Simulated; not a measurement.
A set of 12 reactions (group exchange), with CCSD(T)/CBS values in kJ/mol:

```json
{"reaction": "`CB[SiH2]Cl` + `CC(O)=S` → `CBCC(O)=S` + `[SiH3]Cl`", "ΔE": "-5.6"}
{"reaction": "`CC(O)[SeH]` + `[OH][AlH][OH]` → `[OH][Al]([OH])[SeH]` + `CCO`", "ΔE": "-157.5"}
{"reaction": "`[F][GeH2][InH2]` + `B1CN1` → `[InH2][B]1CN1` + `[F][GeH3]`", "ΔE": "36.1"}
{"reaction": "`C=C/N=C\\[SeH]` + `B[CH2][GeH3]` → `B[CH2][GeH2][SeH]` + `C=CN=C`", "ΔE": "-86.4"}
{"reaction": "`CB[SiH2]Cl` + `Br/C=C\\Br` → `CB/C=C/Br` + `Cl[SiH2]Br`", "ΔE": "-202.9"}
{"reaction": "`[Li][Br]` + `N=O` → `[LiH]` + `O=NBr`", "ΔE": "284.2"}
{"reaction": "`FC(F)C(F)C(F)(F)F` + `COBCl` → `FC(F)(F)COBCl` + `FCC(F)F`", "ΔE": "-22.2"}
{"reaction": "`CCC(=O)CC` + `[NH2][GaH2]` → `C[CH2][GaH][NH2]` + `CCC=O`", "ΔE": "9.9"}
{"reaction": "`O[SiH](Cl)/C=C\\[Si](O)(O)Cl` + `F[SiH2]Cl` → `O[Si](O)(Cl)[SiH](F)Cl` + `C=C[SiH](O)Cl`", "ΔE": "33.1"}
{"reaction": "`COB(O)S` + `BNC` → `CNBB(O)S` + CH₃OH", "ΔE": "143.3"}
{"reaction": "`O=C[SeH]` + `FC[SiH3]` → `FC([SiH3])[SeH]` + `C=O`", "ΔE": "30.7"}
{"reaction": "`CB[SiH2]Cl` + `[AlH2][SiH2]Cl` → `CB[SiH2][SiH2][AlH2]` + Cl₂", "ΔE": "330.8"}
```

Gas-phase electronic energies from the program, PBE0-D4/def2-TZVP geometries. CCSD(T)/CBS adds triple-zeta CCSD(T) − MP2 to the extrapolated MP2 energy (def2 sets, frozen cores). This one scheme is used for every species. Double bonds are as drawn, so ΔE can hold a change between cis and trans. DFT in def2-TZVPP. B3LYP here is the variant with VWN-RPA as its local correlation; programs differ in this. def2 core potentials past Kr. For Br, Ga, Ge, In, Li, Se outer-core shells are correlated without core-valence functions, which leaves a few kJ/mol of doubt a bond. Scalar relativity is left out up to krypton. Each species was taken in one conformer, which may not be the lowest.

Give the mean, mean absolute and largest difference (level minus CCSD(T)/CBS, kJ/mol) for: PBE-D4, B3LYP-D4, ωB97X-V, B2PLYP, PBE, r2SCAN, PBE0, B3LYP, HF/def2-TZVPP, MP2/def2-TZVPP, MP2/def2-QZVPP, HF/CBS(def2), MP2/CBS(def2), CCSD/CBS(def2). (Estimate.)

The calculation gave: 
```tsv
level	mean	mean absolute	largest
PBE-D4	-5.0	16.6	-71.0
B3LYP-D4	-0.2	7.3	-36.6
ωB97X-V	2.7	3.5	10.4
B2PLYP	0.9	5.6	-23.8
PBE	-4.6	16.1	-68.0
r2SCAN	-0.9	9.4	-50.2
PBE0	-1.0	7.7	-20.3
B3LYP	0.3	7.9	-31.6
HF/def2-TZVPP	8.7	20.1	64.2
MP2/def2-TZVPP	1.6	6.0	20.8
MP2/def2-QZVPP	1.4	4.9	20.3
HF/CBS(def2)	8.6	19.9	64.0
MP2/CBS(def2)	1.3	4.4	20.6
CCSD/CBS(def2)	1.9	4.3	22.1
```

The largest T1 diagnostic in the set is 0.017, for `O=NBr` (customary mark 0.02).

CCSD(T)/CBS is a level of theory with its own doubt, and the functionals carry their triple-zeta basis error, so these figures describe this set and don't rank the functionals.

Wall times of runs on species here (2 to 16 atoms): PBE-D4/def2-TZVPP single point (46 runs), 0.2 to 11 s each on 2 to 4 threads, plus one NVIDIA H100 GPU for 5 of the runs; wB97X-V/def2-TZVPP single point (46 runs), 0.51 to 15 s each on 2 to 4 threads, plus one NVIDIA H100 GPU for 5 of the runs; PBE0-D4/def2-TZVP relaxation (46 runs), 0.46 s to 2.7 min each on 2 to 4 threads, plus one NVIDIA H100 GPU for 6 of the runs; PBE0-D4/def2-TZVP vibrational analysis (38 runs), 1.3 s to 5.3 min each on 2 to 4 threads, plus one NVIDIA H100 GPU for 3 of the runs. They ran on various AMD EPYC, Arm Neoverse and Intel Xeon processors (where recorded). Some hosts and some GPUs were shared with other jobs. The program was a development build.
